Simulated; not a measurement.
Vertical ionisation energy (eV) of eight compounds of closed-shell metals: PBE beside CAM-B3LYP, computed with an electronic-structure code for isolated molecules in the bases named; differences from unrounded values. The eight are the first of their class met in an unordered collection, after screening for sound electronic states; none was chosen by its value. Functionals give these values as differences of separate SCF runs (ΔSCF), EOM-CCSD as a root; each molecule has one DFT geometry for both levels.

| molecule | basis | CAM-B3LYP |
|---|---|---|
| Al(Cl)2(OMe) (CH₃AlCl₂O), SMILES C[O][Al]([Cl])[Cl] | def2-SVPD | 11.14 |
| Al2(mu-H)2(F)4 (Al2F4H2), SMILES [AlH]([F])[F].[AlH]([F])[F] (of the two monomers; the molecule is their bridged dimer), neutral, multiplicity 1 | def2-SVPD | 13.35 |
| Al(Cl)(OH)2(NH3) (AlClH₅NO₂), SMILES N.[Cl][Al]([OH])[OH] (of its parts, which are bonded in the computed structure), neutral, multiplicity 1 | def2-SVPD | 10.46 |
| GaFClBr, SMILES [F][Ga]([Cl])[Br] | def2-SVPD | 11.77 |
| Ga(F)(OMe)(NH2) (CH5FGaNO), SMILES C[O][Ga]([NH2])[F] | def2-SVPD | 10.31 |
| Ga(F)(SiH3)2 (FGaH₆Si₂), SMILES [F][Ga]([SiH3])[SiH3] | def2-SVPD | 9.42 |
| CF2GaNO, SMILES O=C=[N][Ga]([F])[F] | def2-SVPD | 12.13 |
| Mg(Br)(OSiH3) (BrH3MgOSi), SMILES [Br][Mg][O][SiH3] | def2-SVPD | 10.51 |

**Question.** Estimate the PBE values and say how PBE differs from CAM-B3LYP over the set. (Estimate from the structure and the level; the computed values follow.)

**Answer.** 
| molecule | PBE | difference |
|---|---|---|
| Al(Cl)2(OMe) (CH₃AlCl₂O), SMILES C[O][Al]([Cl])[Cl] | 10.27 | -0.87 |
| Al2(mu-H)2(F)4 (Al2F4H2), SMILES [AlH]([F])[F].[AlH]([F])[F] (of the two monomers; the molecule is their bridged dimer), neutral, multiplicity 1 | 12.26 | -1.09 |
| Al(Cl)(OH)2(NH3) (AlClH₅NO₂), SMILES N.[Cl][Al]([OH])[OH] (of its parts, which are bonded in the computed structure), neutral, multiplicity 1 | 9.48 | -0.98 |
| GaFClBr, SMILES [F][Ga]([Cl])[Br] | 11.11 | -0.66 |
| Ga(F)(OMe)(NH2) (CH5FGaNO), SMILES C[O][Ga]([NH2])[F] | 9.54 | -0.77 |
| Ga(F)(SiH3)2 (FGaH₆Si₂), SMILES [F][Ga]([SiH3])[SiH3] | 9.07 | -0.36 |
| CF2GaNO, SMILES O=C=[N][Ga]([F])[F] | 11.68 | -0.44 |
| Mg(Br)(OSiH3) (BrH3MgOSi), SMILES [Br][Mg][O][SiH3] | 9.51 | -1.00 |
PBE lies below CAM-B3LYP in 8 and above it in 0 of the eight; the mean signed difference is -0.77 and the largest -1.09 eV.
